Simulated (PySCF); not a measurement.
Constitutional and geometric isomers with formula C2H4BN. Gas-phase values, no solvent. One relaxed conformer stands for each flexible species; it need not be the lowest. Strings in code marks are SMILES.

Method: TPSSh-D3(BJ)/def2-TZVP // CAM-B3LYP-D3(BJ)/def2-TZVP (PySCF). Delta-SCF ions had no search for a lower state. Excitations are Tamm–Dancoff values on a coarser integration grid. The basis has no diffuse functions, so Rydberg states are missing or too high.

```csv
species,LUMO (eV),T1 excitation (TDA) (eV),S1 oscillator strength,brightest of the four lowest singlets (TDA) (eV),vertical ionisation energy (Delta-SCF) (eV)
`C(#N)BC`,-3.08,4.46,0.000,6.48,11.59
`B1C(=C1)N`,–,5.25,0.000,6.89,9.27
`C=B/C=N\[H]`,-1.95,2.94,0.000,5.35,9.02
`BC#CN`,-1.50,3.60,0.000,5.44,9.12
`BNC#C`,-1.04,4.38,0.223,5.63,9.43
`C=CN=B`,-0.94,3.63,0.000,5.85,8.91
```
